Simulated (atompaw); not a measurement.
# PBE PAW (atompaw) dataset for Zr, scalar-relativistic all-electron reference.

Zr, PAW, made with atompaw 4.2.0.5 (PBE, scalar-relativistic). Core [Ar] 3d10, reference 4s2 4p6 4d2 5s2 5p0. Waves: 4s (bound): rc 1.50 bohr; 5s (bound): rc 2.05 bohr; 4p (bound): rc 2.05 bohr; 5p (bound, empty): rc 2.05 bohr; 4d (bound): rc 2.05 bohr; 4d channel at 0.5 Ry: rc 0.50 bohr. Local part: ultrasoft scheme with l = 3 at 0 Ry, radius 2.05 bohr. Core correction: smooth core density matched at 1.90 bohr. Augmentation charge: besselshape compensation charge, radius 1.75 bohr; PAW radius 2.05 bohr; waves and projectors: custom polynom2 7 10 vanderbiltortho.

All-electron outer shells of the reference configuration (PBE, scalar-relativistic, ld1.x):

```tsv
shell	level (eV)	outermost node (bohr)	outermost maximum (bohr)
3p	-317.66	0.18	0.40
3d	-174.71	–	0.35
4s	-54.50	0.55	1.08
4p	-32.46	0.56	1.17
5s	-4.44	1.47	3.15
4d	-3.60	0.58	1.59
5p	-1.47	1.70	4.15
```

(1) Is a potential produced?

Results:

(1) No. atompaw 4.2.0.5 stopped with "atompaw: The overlap operator has at least one negative eigenvalue!": the overlap operator built from these waves and projectors is not positive definite.

Run time: the atompaw run behind this lasted 7.4 s of wall time on one thread (processor not recorded).
